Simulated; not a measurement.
Values are calculated unless marked as measured or tabulated.
Species: Tb+. Configuration: [Xe] 4f8 5d1 6s1 (not the ground configuration).

Code: a radial shooting solver on a logarithmic mesh with Libxc functionals. Model: scalar-relativistic Kohn-Sham, BLYP, spin-polarised, spherical densities, finite nucleus; open shells are filled with parallel spins first (spin-orbit coupling, left out, can overturn this in heavy ions); Fermi nuclear charge, rms radius 5.06 fm.

Energy parts (hartree):
total: -11708.7379
kinetic: 12600.6869
electron-nucleus: -28583.7090
Hartree: 4530.7808
exchange-correlation: -256.4967

Orbitals (lengths in bohr, moments of r in powers of bohr; r(max) is where P^2 peaks):
orbital  occ.  eigenvalue (hartree)   r(max)
1s up       1             -1906.180  0.01364
1s down     1             -1906.180  0.01364
2s up       1             -316.3781  0.07750
2s down     1             -316.3749  0.07750
2p up       3             -281.2193  0.06279
2p down     3             -281.2169  0.06279
3s up       1             -70.58154   0.2198
3s down     1             -70.49501   0.2197
3p up       3             -59.73711   0.2158
3p down     3             -59.65093   0.2157
3d up       5             -45.58480   0.1764
3d down     5             -45.51811   0.1763
4s up       1             -14.43226   0.5045
4s down     1             -14.23335   0.5044
4p up       3             -10.85589   0.5266
4p down     3             -10.65960   0.5265
4d up       5              -5.94471   0.5460
4d down     5              -5.75215   0.5459
4f up       7              -0.61629   0.5489
4f down     1              -0.44430   0.5516
5s up       1              -2.14835    1.167
5s down     1              -2.04343    1.177
5p up       3              -1.28081    1.323
5p down     3              -1.19678    1.338
5d up       1              -0.32087    1.901
5d down     0              -0.27034    1.953
6s up       1              -0.36032    3.129
6s down     0              -0.31905    3.180

The highest occupied level is 5d up at -8.731 eV. The density falls to 0.001 e/bohr^3 at r = 4.54 bohr. Summed over all electrons, <r^2> = 57.49 bohr^2, which gives a Langevin (diamagnetic) susceptibility term of -45.5 x 10^-6 cm^3/mol.

Run time: the run behind this took 0.31 s of wall time on one thread (processor not recorded).
